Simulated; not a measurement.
Reactions of C2H9NO2Sn (`C[O][SnH]([NH2])[O]C`).

Calculated with an electronic-structure code (gas phase, PBE0-D4/def2-TZVP geometries, no zero-point term in ΔE). CBS: MP2 limit from def2 TZ/QZ plus the TZ coupled-cluster correction, frozen cores. This one scheme is used for every species, atoms too. Functionals use def2-TZVPP. Open shells (•) are unrestricted, without spin–orbit coupling. Spin–orbit coupling would lower the free atoms: a little for C, O; strongly for Sn. Elements past krypton have def2 core potentials. For Sn outer-core shells are correlated without core-valence functions, so the limit isn't a true one: a few kJ/mol of doubt a bond, and 10 to 20 or more in all where bonds break to atoms. One conformer a species, not always the lowest.

```json
{"reaction": "`C[O][SnH]([NH2])[O]C` → `C[O][Sn][NH2]` + CH₃OH", "ωB97X-V (eV)": "-0.07", "CCSD(T)/CBS(def2) (eV)": "-0.13"}
{"reaction": "`C[O][SnH]([NH2])[O]C` → 2 C• + 9 H• + N• + 2 O• + Sn•", "ωB97X-V (eV)": "54.56", "CCSD(T)/CBS(def2) (eV)": "54.66"}
{"reaction": "`C[O][SnH]([NH2])[O]C` + H–F → `C[O][SnH]([F])[O]C` + NH₃", "ωB97X-V (eV)": "-0.71", "CCSD(T)/CBS(def2) (eV)": "-0.61"}
{"reaction": "`C[O][SnH]([NH2])[O]C` + HCl → `C[O][SnH]([Cl])[O]C` + NH₃", "ωB97X-V (eV)": "-1.02", "CCSD(T)/CBS(def2) (eV)": "-1.01"}
{"reaction": "`C[O][SnH]([NH2])[O]C` → `C[O][Sn][O]C` + NH₃", "ωB97X-V (eV)": "-0.34", "CCSD(T)/CBS(def2) (eV)": "-0.40"}
{"reaction": "`C[O][SnH]([NH2])[O]C` → `C[O]`• + `C[O][SnH][NH2]`•", "ωB97X-V (eV)": "3.48", "CCSD(T)/CBS(def2) (eV)": "3.73"}
{"reaction": "`C[O][SnH]([NH2])[O]C` + H₂S → `C[O][SnH]([SH])[O]C` + NH₃", "ωB97X-V (eV)": "-0.68", "CCSD(T)/CBS(def2) (eV)": "-0.71"}
{"reaction": "`C[O][SnH]([NH2])[O]C` + CH₄ → `C[O][SnH]([CH3])[NH2]` + CH₃OH", "ωB97X-V (eV)": "0.46", "CCSD(T)/CBS(def2) (eV)": "0.45"}
```

Largest T1 diagnostic: 0.019, for `C[O]`•.

Wall times of runs on species here (2 to 15 atoms): PBE0-D4/def2-TZVPP single point (15 runs), 0.15 to 9.5 s each on 2 to 4 threads, plus one NVIDIA H100 GPU for 5 of the runs; PBE0-D4/def2-TZVP relaxation (15 runs), 0.6 to 56 s each on 2 to 4 threads, plus one NVIDIA H100 GPU for 6 of the runs. They ran on AMD EPYC 7R13 or Arm Neoverse V2 (where recorded). Some hosts and some GPUs were shared, so the times are rough. The program was a development build.
